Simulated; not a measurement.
All-electron atom: Mn+ in [Ar] 3d5 4s0.75 4p0.25 (fractional occupations, a model configuration). Method: non-relativistic Kohn-Sham, PBE, spin-unpolarised, spherical densities, point nucleus; computed with a radial shooting solver on a logarithmic mesh with Libxc functionals.

Normalised radial functions P(r) = r R(r), r in bohr:

```
   r/bohr * 3s, o 4s, + 4p (the largest magnitude, 1.2, reaches the edge; | marks zero, & curves that meet)
 0.002644                             & *
 0.003053                             +o*
 0.003498                             +o*
 0.004008                             +o*
 0.004592                             +o *
 0.005303                             +o *
 0.006075                             +o *
  0.00696                             +o  *
 0.007975                             +o  *
 0.009136                             +o  *
  0.01055                             +o   *
  0.01209                             + o  *
  0.01385                             + o   *
  0.01587                             + o   *
  0.01832                             + o    *
  0.02099                             + o    *
  0.02405                             + o     *
  0.02756                             |+o     *
  0.03157                             |+o     *
  0.03646                             |+o     *
  0.04177                             |+o    *
  0.04786                             |+o    *
  0.05483                             |+o   *
  0.06332                             |o+ *
  0.07255                             |o&
  0.08312                            *o +
  0.09523                          * o|  +
   0.1091                       *   o |  +
    0.126                    *     o  |  +
   0.1444                 *        o  |  +
   0.1654                *        o   |  +
   0.1895               *         o   |  +
   0.2188               *         o   | +
   0.2507                 *        o  | +
   0.2872                     *     o |+
   0.3291                           *+o
    0.377                           + | o *
   0.4354                          +  |   o      *
   0.4988                         +   |    o            *
   0.5715                        +    |     o                *
   0.6547                        +    |      o                  *
   0.7562                        +    |     o                    *
   0.8663                         +   |   o                     *
   0.9925                           + | o                    *
    1.137                           o +                 *
    1.303                        o    | +           *
    1.505                    o        |    +   *
    1.724                 o           |     *+
    1.975               o             |  *      +
    2.263              o              | *        +
    2.613              o              |*           +
    2.994                o            *            +
     3.43                 o           *           +
    3.929                    o        *          +
    4.502                      o      *         +
    5.199                         o   *      +
    5.957                          o  *    +
    6.824                            o*   +
    7.819                            o* +
    9.029                             &+
    10.34                             &
    11.85                             &
```

3s: eigenvalue -92.717 eV, 2 radial nodes at r = 0.0809, 0.347 bohr, <r> = 0.860 bohr, 90 % of the charge inside 1.29 bohr. 4s: eigenvalue -11.936 eV, 3 radial nodes at r = 0.0805, 0.338, 1.06 bohr, <r> = 2.83 bohr, 90 % of the charge inside 4.22 bohr. 4p: eigenvalue -7.360 eV, 2 radial nodes at r = 0.307, 1.15 bohr, <r> = 3.55 bohr, 90 % of the charge inside 5.36 bohr.

The calculation behind this took 0.09 s (wall time) on one thread (processor not recorded).
